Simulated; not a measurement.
Geometry (Å), basis def2-TZVP:
```xyz
2

Cs    -1.13289    -0.76156    -0.91664
I      1.08825     0.79237     0.95455
```

Output of a run of the program:

```
WARN dft: RAYON_NUM_THREADS=1 ignored (pool sized by the plan → 1); use --threads N
Functional definition: B3LYP
integrals: 0.03 GiB planned
802 factors; integrals over basis functions are off by at most 2.7e-4 eV
mean field: 0.37 GiB planned
mean field evaluation 1: about -8650.6090 eV, gradient 5.1e0 eV
mean field evaluation 2: about -8650.7094 eV, gradient 3.9e0 eV
mean field evaluation 4: about -8650.7548 eV, gradient 1.3e-1 eV
mean field evaluation 8: about -8650.7704 eV, gradient 1.9e-2 eV
mean field evaluation 16: about -8650.7704 eV, gradient 4.4e-5 eV
mean field evaluation 32: about -8650.7704 eV, gradient 3.5e-3 eV
mean field evaluation 64: about -8650.7465 eV, gradient 9.9e-2 eV
mean field -8650.77038720 eV, -317.9099480269 hartree, gradient 8.7e-8 eV, S^2 2.002324; 10 other end points of the search recorded, 0 dependent functions left out
the calculation of the forces begins
reference -8650.77058088 eV, -317.9099551445 hartree; 18, 16 occupied and 61, 63 virtual orbitals, 802 factors
relax step   1: F+E_penalty+E_count = -8650.83878960 eV  Δ(F+E_penalty+E_count) = +0.000e0 eV  max|allowed force component| = 9.516e-1 eV/Å  Δτ_max = 0.0000 Å  (273 SCF iters, accepted)
these checks for a lower state are left out or cut short: starts, cluster_reference, orbital_swaps, neighbouring_geometries, increment
integrals: 0.03 GiB planned
802 factors; integrals over basis functions are off by at most 2.3e-4 eV
mean field: 0.37 GiB planned
mean field evaluation 96: about -8650.9901 eV, gradient 6.6e-4 eV
mean field -8650.99008193 eV, -317.9180216594 hartree, gradient 8.2e-6 eV, S^2 2.002338; 0 other end points of the search recorded, 0 dependent functions left out
the calculation of the forces begins
reference -8650.99027994 eV, -317.9180289361 hartree; 18, 16 occupied and 61, 63 virtual orbitals, 802 factors
relax step   2: F+E_penalty+E_count = -8651.05734715 eV  Δ(F+E_penalty+E_count) = -2.186e-1 eV  max|allowed force component| = 5.187e-1 eV/Å  Δτ_max = 0.1032 Å  (54 SCF iters, accepted)
these checks for a lower state are left out or cut short: starts, cluster_reference, orbital_swaps, neighbouring_geometries, increment
integrals: 0.03 GiB planned
802 factors; integrals over basis functions are off by at most 1.8e-4 eV
mean field: 0.37 GiB planned
mean field -8651.12665542 eV, -317.9230406423 hartree, gradient 6.2e-6 eV, S^2 2.002354; 0 other end points of the search recorded, 0 dependent functions left out
the calculation of the forces begins
reference -8651.12685719 eV, -317.9230480574 hartree; 18, 16 occupied and 61, 63 virtual orbitals, 802 factors
relax step   3: F+E_penalty+E_count = -8651.19218446 eV  Δ(F+E_penalty+E_count) = -1.348e-1 eV  max|allowed force component| = 2.489e-1 eV/Å  Δτ_max = 0.1237 Å  (56 SCF iters, accepted)
these checks for a lower state are left out or cut short: starts, cluster_reference, orbital_swaps, neighbouring_geometries, increment
integrals: 0.03 GiB planned
802 factors; integrals over basis functions are off by at most 1.3e-4 eV
mean field: 0.37 GiB planned
mean field -8651.21612344 eV, -317.9263285314 hartree, gradient 1.5e-6 eV, S^2 2.002372; 0 other end points of the search recorded, 0 dependent functions left out
the calculation of the forces begins
reference -8651.21632978 eV, -317.9263361144 hartree; 18, 16 occupied and 61, 63 virtual orbitals, 802 factors
relax step   4: F+E_penalty+E_count = -8651.28050332 eV  Δ(F+E_penalty+E_count) = -8.832e-2 eV  max|allowed force component| = 8.843e-2 eV/Å  Δτ_max = 0.2000 Å  (57 SCF iters, accepted)
these checks for a lower state are left out or cut short: starts, cluster_reference, orbital_swaps, neighbouring_geometries, increment
integrals: 0.03 GiB planned
802 factors; integrals over basis functions are off by at most 1.7e-4 eV
mean field: 0.37 GiB planned
mean field evaluation 128: about -8651.2454 eV, gradient 1.0e-5 eV
mean field -8651.24544855 eV, -317.9274062095 hartree, gradient 6.1e-6 eV, S^2 2.002385; 0 other end points of the search recorded, 0 dependent functions left out
the calculation of the forces begins
reference -8651.24565948 eV, -317.9274139611 hartree; 18, 16 occupied and 61, 63 virtual orbitals, 802 factors
relax step   5: F+E_penalty+E_count = -8651.33478751 eV  Δ(F+E_penalty+E_count) = -5.428e-2 eV  max|allowed force component| = 9.367e-2 eV/Å  Δτ_max = 0.2000 Å  (52 SCF iters, accepted)
these checks for a lower state are left out or cut short: starts, cluster_reference, orbital_swaps, neighbouring_geometries, increment
integrals: 0.03 GiB planned
802 factors; integrals over basis functions are off by at most 2.2e-4 eV
mean field: 0.36 GiB planned
mean field -8651.25556411 eV, -317.9277779494 hartree, gradient 1.4e-6 eV, S^2 2.002394; 0 other end points of the search recorded, 0 dependent functions left out
the calculation of the forces begins
reference -8651.25577914 eV, -317.9277858516 hartree; 18, 16 occupied and 61, 63 virtual orbitals, 802 factors
relax step   6: F+E_penalty+E_count = -8651.35400291 eV  Δ(F+E_penalty+E_count) = -1.922e-2 eV  max|allowed force component| = 1.548e-2 eV/Å  Δτ_max = 0.1950 Å  (54 SCF iters, accepted)
these checks for a lower state are left out or cut short: starts, cluster_reference, orbital_swaps, neighbouring_geometries, increment
integrals: 0.03 GiB planned
802 factors; integrals over basis functions are off by at most 2.1e-4 eV
mean field: 0.36 GiB planned
mean field -8651.25418150 eV, -317.9277271395 hartree, gradient 6.3e-6 eV, S^2 2.002393; 0 other end points of the search recorded, 0 dependent functions left out
the calculation of the forces begins
reference -8651.25439571 eV, -317.9277350114 hartree; 18, 16 occupied and 61, 63 virtual orbitals, 802 factors
relax step   7: F+E_penalty+E_count = -8651.35510667 eV  Δ(F+E_penalty+E_count) = -1.104e-3 eV  max|allowed force component| = 1.597e-3 eV/Å  Δτ_max = 0.0412 Å  (56 SCF iters, accepted)
these checks for a lower state are left out or cut short: starts, cluster_reference, orbital_swaps, neighbouring_geometries, increment
integrals: 0.03 GiB planned
802 factors; integrals over basis functions are off by at most 2.1e-4 eV
mean field: 0.36 GiB planned
mean field evaluation 160: about -8651.2540 eV, gradient 7.1e-5 eV
mean field -8651.25400264 eV, -317.9277205665 hartree, gradient 5.5e-6 eV, S^2 2.002393; 0 other end points of the search recorded, 0 dependent functions left out
the calculation of the forces begins
reference -8651.25421675 eV, -317.9277284348 hartree; 18, 16 occupied and 61, 63 virtual orbitals, 802 factors
relax step   8: F+E_penalty+E_count = -8651.35511508 eV  Δ(F+E_penalty+E_count) = -8.418e-6 eV  max|allowed force component| = 4.139e-4 eV/Å  Δτ_max = 0.0047 Å  (45 SCF iters, accepted)
integrals: 0.03 GiB planned
802 factors; integrals over basis functions are off by at most 2.1e-4 eV
mean field: 0.36 GiB planned
mean field evaluation 192: about -8651.2540 eV, gradient 1.5e-6 eV
mean field evaluation 224: about -8650.4212 eV, gradient 2.9e0 eV
mean field -8651.25400264 eV, -317.9277205665 hartree, gradient 5.5e-6 eV, S^2 2.002393; 10 other end points of the search recorded, 0 dependent functions left out
the calculation of the forces begins
reference -8651.25421675 eV, -317.9277284348 hartree; 18, 16 occupied and 61, 63 virtual orbitals, 802 factors
Total energy: -8651.35532919 eV, -317.9314442486 hartree
Atom 0 at    -1.656180    -1.127664    -1.357486 Å, force    -0.000414    -0.000290    -0.000349 eV/Å
Atom 1 at     1.611545     1.158470     1.395402 Å, force     0.000414     0.000290     0.000349 eV/Å
Dipole moment:     0.109304     0.076470     0.092083 e Å
```

### Question
Write an input that produces this run.

### Answer
The run relaxes the triplet (18 and 16 occupied orbitals, S^2 near 2), an excited state; the ground state of CsI is an ionic closed-shell singlet. The input is not unique; one that fits is 
Input:
```yaml
crystal:
  periodic: [false, false, false]
  atoms:
    - {symbol: Cs, position_ang: [-1.13288600, -0.76156253, -0.91663847]}
    - {symbol: I, position_ang: [1.08825120, 0.79236771, 0.95455359]}
basis:
  gaussian:
    orbitals: def2-TZVP
hamiltonian:
  xc: b3lyp
  dispersion: d3bj
magnetization: {spin_polarized: true, initial_magnetization: 2}
relax: {f_tol: 0.002, max_steps: 150}
```
